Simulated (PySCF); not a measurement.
**Telling isomers of C₇H₁₁OP apart by NMR**

Theory: shielding tensors at PBE0/pcSseg-1 (GIAO), structure optimised with GFN2-xTB, in PySCF 2.14.0 with density-fitted response routines (gas phase, non-relativistic, fast rotation and ring inversion assumed for equivalent nuclei, single conformer).

Scale: $^{1}$H, $^{13}$C against TMS (reference shieldings calculated alike). Splittings of carbon signals by F and P are missing where no couplings were computed. Where no couplings were computed, multiplicities follow the n + 1 count of equivalent neighbours, and m marks all less simple cases (inequivalent or close neighbours, rings, F or P nearby). Shifts are as computed. Against solution values, carbons near 30 ppm lie about +3 ppm off and those near 130 ppm about +5 ppm. Of 1211 compounds with measured shifts, 218 miss one by over three times the rms of a fit or turn the order of signals round; such compounds aren't used in these exercises.

(1) Tabulate the signals of `COc1cp(C)cc1C`, `COC1C=CP(C)C=C1` and their relative energies.

(2) What is the quickest way to tell COc1cp(C)cc1C from COC1C=CP(C)C=C1?

Answers

(1) 
```tsv
SMILES	carbon types	δC	δH	E rel. (kcal/mol)
COc1cp(C)cc1C	2×C 2×CH 3×CH3	170.9, 151.2, 142.8, 105.7, 57.5, 19.1, 15.3	6.63 (m, 1H), 5.13 (m, 1H), 3.89 (s, 3H), 2.16 (s, 3H), 1.25 (m, 3H)	0.0
COC1C=CP(C)C=C1	5×CH 2×CH3	142.3, 138.4, 83.4, 59.8, 12.9	6.63 (m, 2H), 6.43 (m, 2H), 3.71 (s, 3H), 3.46 (m, 1H), 1.31 (m, 3H)	17.9
```

Energies are electronic energies at PBE0/pcSseg-1 on these geometries, without zero-point or thermal terms, each for the one conformer computed, which needn't be the lowest.

(2) Count the carbon signals: 7 against 5. The first has a unsaturated ring carbon (C) at 170.9 ppm, the second an allylic sp3 CH bonded to O at 83.4 ppm. Their most deshielded carbons lie at 170.9 and 142.3 ppm.

Run times: of two timed runs behind this (PBE0/pcSseg-1 NMR shielding; inputs of 20 atoms), the shorter needed 40 s of wall time and the longer 2 min, on one thread of Arm Neoverse V1 (where recorded). Some hosts were shared with other jobs.
